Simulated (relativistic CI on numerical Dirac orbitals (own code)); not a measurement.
# Hg13+: computed level list

Computed by Dirac-Coulomb-Breit CI, KLI orbitals optimised for each configuration, model QED, unscaled Slater integrals (own radial code, finite nucleus).

Configurations in the expansion (outside the closed core [Kr] 4d10): 4f¹⁴5s²5p⁵, 4f¹⁴5s5p⁶, 4f¹⁴5s²5p⁴5d, 4f¹³5s²5p⁶, 4f¹⁴5s5p⁵5d, 4f¹⁴5s²5p⁴5f, 4f¹⁴5s²5p⁴5g, 4f¹⁴5s²5p⁴6s, 4f¹⁴5s5p⁵5f, 4f¹³5s²5p⁵5d, 4f¹⁴5p⁶5d, 4f¹⁴5s²5p⁴6p, 4f¹⁴5s5p⁵5g, 4f¹⁴5s5p⁴5d², 4f¹⁴5s²5p³5d6p, 4f¹⁴5s²5p³5d5f, 4f¹³5s²5p⁵6s, 4f¹⁴5s²5p⁴6d, 4f¹⁴5p⁶6s, 4f¹⁴5s5p⁵6s, 4f¹⁴5s²5p³5d², 4f¹⁴5s²5p²5d³, 4f¹⁴5s5p³5d³, 4f¹⁴5s²5p²5d²5f, 4f¹⁴5s²5p²5d²5g, 4f¹⁴5p⁵5d², 4f¹⁴5p⁴5d³, 4f¹³5p⁶5d², 4f¹⁴5p⁴5d²5f, 4f¹⁴5p⁴5d²5g, 4f¹⁴5s²5p³5d6s, 4f¹⁴5s²5p²5d²6s, 4f¹⁴5s5p³5d²6s, 4f¹⁴5s²5p²5d5f6s, 4f¹⁴5s²5p²5d5g6s, 4f¹⁴5s²5p³6s², 4f¹⁴5s²5p²5d6s², 4f¹⁴5s5p³5d6s², 4f¹⁴5s²5p²5f6s², 4f¹⁴5s²5p²5g6s². Double excitations out of closed p, d and f shells are left out; levels of such configurations are missing from the list, as are those of other unlisted configurations, and high levels can miss mixing partners. Some configurations lack a partner that the ground configuration has and come out too high, among them 4f¹⁴5s5p⁵5f, 4f¹³5s²5p⁵5d, 4f¹⁴5s²5p⁴6p, 4f¹⁴5s5p⁵5g, 4f¹³5s²5p⁵6s.

The lowest level is 4f¹⁴5s²5p⁵ ²P°3/2, with 98 % of that term; Hund's rules for 4f¹⁴5s²5p⁵ give ²P° with J = 3/2, in agreement.

```
No.  Configuration  Term    J   E (eV)    %   Next component (%)
  1     4f¹⁴5s²5p⁵   ²P°  3/2   0.0000   98  1 4f¹⁴5s²5p³5d² ²P°
  2     4f¹⁴5s²5p⁵   ²P°  1/2  22.0697   98  1 4f¹⁴5s²5p³5d² ²P°
  3      4f¹⁴5s5p⁶    ²S  1/2  59.2756   36   29 4f¹⁴5s²5p⁴5d ⁴P
  4     4f¹³5s²5p⁶   ²F°  7/2  59.5999  100                     
  5      5p⁴(3P)5d    ⁴D  3/2  60.0351   41                30 ²D
  6      5p⁴(3P)5d    ⁴D  5/2  60.5563   52                17 ²D
  7      5p⁴(3P)5d    ⁴F  7/2  61.9209   36                28 ⁴D
  8      5p⁴(3P)5d    ²P  1/2  61.9549   55                18 ⁴D
  9     4f¹³5s²5p⁶   ²F°  5/2  63.6849  100                     
 10      5p⁴(3P)5d    ²F  7/2  64.1526   53                29 ⁴D
 11      5p⁴(3P)5d    ⁴F  9/2  64.5242   71                28 ²G
 12      5p⁴(1S)5d    ²D  3/2  65.4545   56                17 ⁴F
 13      5p⁴(1S)5d    ²D  5/2  69.9331   48                25 ⁴P
 14      5p⁴(3P)5d    ⁴P  1/2  71.0837   45      31 4f¹⁴5s5p⁶ ²S
 15      5p⁴(1D)5d    ²D  3/2  71.3562   37                23 ⁴P
 16      5p⁴(3P)5d    ²D  5/2  72.4387   30                26 ²F
 17      5p⁴(3P)5d    ⁴D  1/2  79.9911   76                18 ²P
 18      5p⁴(3P)5d    ⁴D  3/2  81.9043   36                22 ⁴F
 19      5p⁴(3P)5d    ⁴F  5/2  84.1527   39                35 ²F
 20      5p⁴(1D)5d    ²G  7/2  84.6008   59                24 ⁴F
 21      5p⁴(3P)5d    ⁴D  7/2  85.0539   38                30 ⁴F
 22      5p⁴(1D)5d    ²P  3/2  86.5521   50                25 ⁴P
 23      5p⁴(3P)5d    ²F  5/2  87.4743   51                23 ⁴P
 24      5p⁴(1D)5d    ²G  9/2  87.7443   70                28 ⁴F
 25      5p⁴(1D)5d    ²D  5/2  88.9009   54                24 ⁴P
 26      5p⁴(1D)5d    ²F  7/2  90.7414   79                 9 ⁴F
 27      5p⁴(1D)5d    ²P  3/2  91.6811   64                13 ⁴F
 28      5p⁴(1D)5d    ²S  1/2  91.7978   49                19 ²P
 29      5p⁴(3P)5d    ²D  5/2  92.3404   67                20 ²F
 30      5p⁴(1D)5d    ²D  3/2  96.5246   72                13 ⁴F
```

Energies count from the lowest computed level; ° marks odd parity. Percentages are summed over parent terms; the parents shown are those of the largest component, closed shells are left out there.

The mean weight of the leading LS term, summed over parents, in these 30 levels is 59 %, and that of the leading jj configuration (from the same eigenvectors) 85 %, so jj coupling describes them better and the LS labels are nominal.

At this charge transitions that keep the count of f electrons are usually good to a few per cent. Levels and lines within the n = 5 or 6 shells can be off by up to 10 % or somewhat more, and those that change n by about 2 %, since core polarisation is missing. Levels that differ in their count of f electrons can be misplaced by several ten thousand cm⁻¹, since the correlation energy of f electrons is missing or only estimated; rates across such gaps can be off by orders of magnitude.

LS names give the leading component of a level, which can be under half, so a name can repeat, a term be missing and a line seem to break the LS rules.

The run behind this needed 14 s (wall time) on one thread of Arm Neoverse V1. The host was shared, so the time is rough.
